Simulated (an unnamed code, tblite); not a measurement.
Isomers of Sn₂O₆H₄ (singlet), found by a short tight-binding search and relaxed with r2SCAN-D4/def2-SVP in the unnamed code.

In the def2 sets Sn takes a core potential; there is no spin–orbit coupling. The xTB rows come from tblite. LC-ωPBE has ω = 0.4 bohr⁻¹. Correlated methods freeze 14 core orbitals; core or outer-core shells of Sn are correlated, in sets that lack core-valence functions.

A: At CCSD(T)/def2-SVP T1 of the charge 0 singlet is large (up to 0.023), so the single-reference result is doubtful. It holds 1 O–O bond. B: It holds 2 O–O bonds. C: It holds 2 O–O bonds.

Other spin states weren't relaxed.

A:

```
atom   x (Å)   y (Å)   z (Å)
 Sn1  -1.523  -0.395  -0.898
 Sn2   1.007   0.919   0.888
  O3   1.925  -0.862   1.186
  O4   1.253   2.703   1.307
  O5  -2.683   0.888  -1.538
  O6   1.125  -1.828   0.465
  O7  -0.977   0.156   1.129
  O8   0.494   0.413  -1.141
  H9  -1.187  -2.055  -0.870
 H10  -1.579   0.837   1.477
 H11   0.449   1.211  -1.697
 H12   1.696  -1.987  -0.307
```

B:

```xyz
12

Sn   -0.957   -0.683    1.727
Sn    1.172    1.286   -0.835
O     1.477    0.828    1.908
O    -2.378   -0.309    0.384
O     0.239    1.100    1.156
O     0.394   -1.451   -0.090
O    -0.550    0.365   -1.591
O     1.657   -0.729   -0.219
H     1.820    0.055    1.377
H    -2.007    0.095   -0.426
H    -0.738    0.499   -2.531
H    -0.130   -1.054   -0.861
```

C:

| atom | x (Å) | y (Å) | z (Å) |
| --- | --- | --- | --- |
| Sn1 | -1.6127 | -0.7526 | -0.9601 |
| Sn2 | -1.9113 | 1.2396 | 1.6212 |
| O3 | -0.1455 | 2.0808 | 0.9370 |
| O4 | -0.5046 | -0.5413 | 0.9182 |
| O5 | 1.0660 | -0.4630 | -1.5302 |
| O6 | 1.2756 | -1.8239 | -0.9966 |
| O7 | -2.5446 | 0.8637 | -0.3111 |
| O8 | 1.7323 | -1.7161 | 0.3121 |
| H9 | -0.2878 | 2.4501 | 0.0513 |
| H10 | 0.0699 | 0.2551 | 0.7457 |
| H11 | 0.8824 | -1.4681 | 0.7930 |
| H12 | 1.9802 | -0.1242 | -1.5805 |

Q: Estimate their order by electronic energy at r2SCAN0-D4/def2-TZVP, counted from the lowest.

A: B (0.0) < C (11.3) < A (40.5), in kcal/mol.

Q: Do the other levels pick the same lowest one?

A: All that were run do. Energies above each level's lowest (kcal/mol):

```json
{"level": "GFN1-xTB", "A": "95.9", "B": "0.0", "C": "17.5"}
{"level": "GFN2-xTB", "A": "98.9", "B": "0.0", "C": "21.0"}
{"level": "HF/def2-SVP", "A": "56.7", "B": "0.0", "C": "13.4"}
{"level": "PBE-D4/def2-TZVP", "A": "40.0", "B": "0.0", "C": "9.5"}
{"level": "r2SCAN-D4/def2-TZVP", "A": "36.6", "B": "0.0", "C": "10.6"}
{"level": "PBE0-D4/def2-TZVP", "A": "41.8", "B": "0.0", "C": "10.6"}
{"level": "r2SCAN0-D4/def2-TZVP", "A": "40.5", "B": "0.0", "C": "11.3"}
{"level": "LC-ωPBE/def2-TZVP", "A": "34.4", "B": "0.0", "C": "10.0"}
{"level": "MP2/def2-SVP", "A": "32.7", "B": "0.0", "C": "11.1"}
{"level": "CCSD/def2-SVP", "A": "45.4", "B": "0.0", "C": "12.2"}
{"level": "CCSD(T)/def2-SVP", "A": "42.3", "B": "0.0", "C": "11.5"}
```
Point groups (tolerance 0.1 Å): A not assigned, B not assigned, C not assigned. Lower isomers may exist.

Wall-clock times with 12 atoms in the input: PBE-D4/def2-TZVP single point in the unnamed code (3 runs), 4 to 4.9 s each on 4 threads; LC-wPBE/def2-TZVP single point in the unnamed code (3 runs), 5.5 to 6 s each on 4 threads; r2SCAN-D4/def2-TZVP single point in the unnamed code (3 runs), 7.5 to 9 s each on 4 threads; PBE0-D4/def2-TZVP single point in the unnamed code (3 runs), 8 to 10 s each on 4 threads; r2SCAN0-D4/def2-TZVP single point in the unnamed code (3 runs), 11 to 12 s each on 4 threads; CCSD(T)/def2-SVP single point in the unnamed code (3 runs), 1.7 to 1.8 min each on 4 threads. They ran on Arm Neoverse V2. Each time covers all that its run computed. The hosts were shared, so the times are rough. The unnamed code was a development build.
